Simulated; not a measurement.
Consider the ligand exchange at a B–C bond: `CB(O)[SiH2]O` + H–F → `O[SiH2]B(O)F` + CH₄.

Isolated molecules relaxed with PBE0-D4/def2-TZVP; ΔE leaves out vibrations. CBS: MP2 limit from def2 TZ/QZ plus the TZ coupled-cluster correction, frozen cores. This one scheme is used for every species. DFT in def2-TZVPP. B3LYP here is the variant with VWN-RPA as its local correlation; programs differ in this. HSE06 is defined as in plane-wave codes. Each species was taken in one conformer, which may not be the lowest.

```tsv
level	ΔE (kJ/mol)	difference from CCSD(T)/CBS
LDA (SPW92)	-130.1	4.4
PBE-D4	-133.3	1.2
revPBE-D4	-130.0	4.5
BLYP-D4	-144.0	-9.5
r2SCAN-D4	-144.0	-9.5
B97M-V	-146.0	-11.5
PBE0-D4	-134.4	0.1
B3LYP-D4	-145.0	-10.5
r2SCANh-D4	-143.4	-8.9
r2SCAN0-D4	-142.8	-8.3
HSE06-D4	-134.5	0.0
BHLYP-D4	-149.7	-15.2
CAM-B3LYP-D4	-148.2	-13.7
ωB97X-V	-142.5	-8.0
ωB97M-V	-141.4	-6.9
B2PLYP	-148.0	-13.5
PBE-QIDH	-138.2	-3.7
PBE	-137.6	-3.1
revPBE	-140.7	-6.2
BLYP	-153.0	-18.5
r2SCAN	-145.3	-10.8
PBE0	-138.2	-3.7
r2SCANh	-144.8	-10.3
r2SCAN0	-144.2	-9.7
HSE06	-138.1	-3.6
BHLYP	-155.2	-20.7
RPA@PBE/def2-TZVPP	-139.4	-4.9
HF/def2-SVP	-168.7	-34.2
MP2/def2-SVP	-152.7	-18.2
CCSD/def2-SVP	-154.6	-20.1
CCSD(T)/def2-SVP	-153.4	-18.9
HF/def2-TZVPP	-167.1	-32.6
MP2/def2-TZVPP	-136.9	-2.4
SCS-MP2/def2-TZVPP	-143.0	-8.5
CCSD/def2-TZVPP	-142.1	-7.6
CCSD(T)/def2-TZVPP	-139.2	-4.7
MP2/def2-QZVPP	-134.3	0.2
HF/CBS(def2)	-167.3	-32.8
MP2/CBS(def2)	-132.2	2.3
CCSD/CBS(def2)	-137.4	-2.9
CCSD(T)/CBS	-134.5	0
```

Largest T1 diagnostic among the species: 0.013.

The D4 term adds +6.9 kJ/mol with B3LYP and +3.8 kJ/mol with PBE0; it sums over pairs of atoms, weighted by their polarisabilities, and B3LYP, whose exchange is more repulsive, gets the larger term. At CCSD(T), def2-SVP lies −18.9 kJ/mol from the extrapolated value and def2-TZVPP −4.7 kJ/mol. Leaving LDA and LC-ωPBE aside and taking each functional with its dispersion term where it has one, the values spread over 19.7 kJ/mol, from BHLYP-D4 to revPBE-D4. LDA lies +7.5 kJ/mol from PBE without D4.

CCSD(T)/CBS has its own doubt, a few kJ/mol and more with outer-core shells, so smaller differences from it don't rank the levels.

Wall times of runs on species here (2 to 12 atoms): revPBE-D4/def2-TZVPP single point (4 runs), 0.15 to 2.2 s each on 2 to 4 threads; BHLYP-D4/def2-TZVPP single point (4 runs), 0.2 to 3.2 s each on 2 to 4 threads; CCSD(T)/def2-QZVPP single point (2 runs), 0.75 to 4.8 s each on 2 threads; r2SCAN-D4/def2-TZVPP single point (4 runs), 0.5 to 5.5 s each on 2 to 4 threads; wB97M-V/def2-TZVPP single point (4 runs), 0.55 to 14 s each on 2 to 4 threads; CCSD(T)/def2-TZVPP single point (4 runs), 0.25 s to 3.4 min each on 2 to 4 threads. They ran on Arm Neoverse V1 or Arm Neoverse V2 (where recorded). Some hosts were shared with other jobs. The program was a development build.
